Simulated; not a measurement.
Basis sets compared for Cu(CNMe)(OH) (C₂H₄CuNO). Total charge 0; singlet. Geometry PBE0-D4/def2-SVP. The program on 2 threads of Intel Xeon 6975P-C on a shared host; times are rough, and most runs start from earlier orbitals.

```xyz
9

C    -0.0811    0.2778    0.2323
C     0.3621   -2.0216   -0.8334
Cu   -0.3870    1.9005    0.9597
N     0.1203   -0.7656   -0.2531
O    -0.7007    3.4706    1.7301
H     0.1388   -2.8191   -0.1095
H     1.4164   -2.1008   -1.1368
H    -0.2751   -2.1566   -1.7198
H    -0.5937    4.2148    1.1306
```

Another isomer (singlet) lies 0.50 eV lower at PBE0-D4/def2-TZVP; other spin states weren't run for this one.

Binding counts from free atoms (C triplet, Cu doublet, N quartet, O triplet, H doublet) in the same basis, without a counterpoise term.

| level | functions | energy (Eh) | HOMO (eV) | LUMO (eV) | binding per atom (eV) | wall time |
| --- | --- | --- | --- | --- | --- | --- |
| PBE-D4/def2-SVP | 107 | -1848.2370 | -4.20 | -1.45 | 4.18 | 0.9 s |
| PBE0-D4/def2-SVP | 107 | -1848.2342 | -5.52 | -0.61 | 3.99 | 1.2 s |

Problem. Estimate the rows for PBE-D4/def2-TZVP (with forces), PBE0-D4/def2-TZVP.

Solution. 
| level | functions | energy (Eh) | HOMO (eV) | LUMO (eV) | binding per atom (eV) | wall time |
| --- | --- | --- | --- | --- | --- | --- |
| PBE-D4/def2-TZVP (with forces) | 193 | -1848.7394 | -4.80 | -1.77 | 4.12 | 1.9 s |
| PBE0-D4/def2-TZVP | 193 | -1848.7249 | -6.10 | -0.87 | 3.94 | 2.3 s |
